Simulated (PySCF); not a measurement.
Compound: C₄H₆F₂O₂.
Z-matrix (Å and degrees, GFN2-xTB geometry), rows numbered from 1:
```
F 
C   1  1.3522
F   2  1.3497  1  106.69
C   2  1.5561  1  111.70  3   120.87
O   4  1.3940  2  110.47  1    82.39
C   5  1.4199  4  106.25  2   -90.04
C   6  1.5416  5  104.15  4   -23.49
O   4  1.3897  2  112.63  1   -37.90
H   2  1.1007  1  108.27  3  -116.67
H   4  1.0974  2  107.09  1  -158.39
H   6  1.0897  5  107.62  4  -144.07
H   6  1.0956  5  110.31  4    96.12
H   7  1.0938  6  111.84  5   125.54
H   7  1.0919  6  112.81  5  -110.02
```

Computed geometry: GFN2-xTB, gas phase.

Masses are those of the commonest isotopes; rigid-rotor values at the optimised geometry. The values belong to one conformer with, in the numbering `[F:1][CH:2]([F:3])[CH:4]1[O:5][CH2:6][CH2:7][O:8]1`, F1–C2–C4–O5 82°, C2–C4–O5–C6 -90°, C4–O5–C6–C7 -23°, O5–C6–C7–O8 6°, C6–C7–O8–C4 13°.

(1) Give the principal moments of inertia and the rotational constants in MHz.

(2) What kind of rotor is it?

(3) What does the inertial defect say?

(4) Give the other two planar moments, Paa and Pbb, and the rms extents of the mass along the axes.

(5) Give the coordinates in the principal-axis frame, origin at the centre of mass.

(6) Where do the levels up to J = 2 lie, in MHz?

(7) Estimate the classical rotational partition function at 50 K, 200 K and 500 K.

## Answers

(1) Ia = 132.52, Ib = 316.87, Ic = 323.69 u·Å²; 505379 MHz·u·Å²/I gives A = 3814, B = 1595, C = 1561 MHz.

(2) A near-prolate asymmetric top. Ray's parameter κ = (2B − A − C)/(A − C) = -0.970; −1 is the prolate and +1 the oblate limit.

(3) Not planar: Δ = Ic − Ia − Ib = -125.69 u·Å². For a rigid frame Δ = −2 Σ m c², so Σ m c² = 62.85 u·Å² lies off the ab plane: 7.62 from hydrogen and 55.22 from heavier atoms. The atom farthest from that plane is 1.59 Å away.

(4) Paa = Σ m a² = (Ib + Ic − Ia)/2 = 254.02 and Pbb = Σ m b² = (Ia + Ic − Ib)/2 = 69.67 u·Å². With the mass M = 124.03 u, the rms extents √(P/M) along a, b and c are 1.43, 0.75, 0.71 Å.

(5) The sense of each axis is arbitrary; atoms in the order of the calculation.
```
atom  mass (u)   a (Å)   b (Å)   c (Å)
  F1    18.998   1.023   1.147  -0.641
  C2    12.000   1.174  -0.177  -0.412
  F3    18.998   2.272  -0.315   0.361
  C4    12.000  -0.072  -0.784   0.298
  O5    15.995  -1.068  -1.078  -0.632
  C6    12.000  -1.870   0.089  -0.737
  C7    12.000  -1.639   0.827   0.596
  O8    15.995  -0.620   0.076   1.242
  H9     1.008   1.359  -0.676  -1.375
 H10     1.008   0.256  -1.708   0.790
 H11     1.008  -2.902  -0.232  -0.879
 H12     1.008  -1.549   0.696  -1.591
 H13     1.008  -1.308   1.858   0.439
 H14     1.008  -2.517   0.814   1.245
```

(6) Above 0(0,0):
J = 1: 1(0,1) 3156, 1(1,1) 5375, 1(1,0) 5409
J = 2: 2(0,2) 9468, 2(1,2) 11654, 2(1,1) 11755, 2(2,1) 18411, 2(2,0) 18411

(7) Point group C1, symmetry number σ = 1; q = (√π/σ)·√((kT/h)³/(ABC)), k/h = 20836.6 MHz/K: 19300 at 50 K, 155000 at 200 K, 612000 at 500 K.

GFN2-xTB frequencies: not computed here. Constants of a rigid frame at the computed geometry: no zero-point averaging, no centrifugal distortion.

Time and hardware: the B3LYP/pcJ-1 indirect spin-spin coupling run behind this (14 atoms in its input) needed 59 s (wall time) on one thread of Arm Neoverse V1, with a peak memory of 1.1 GiB. The host was shared with other jobs, which can slow a run.
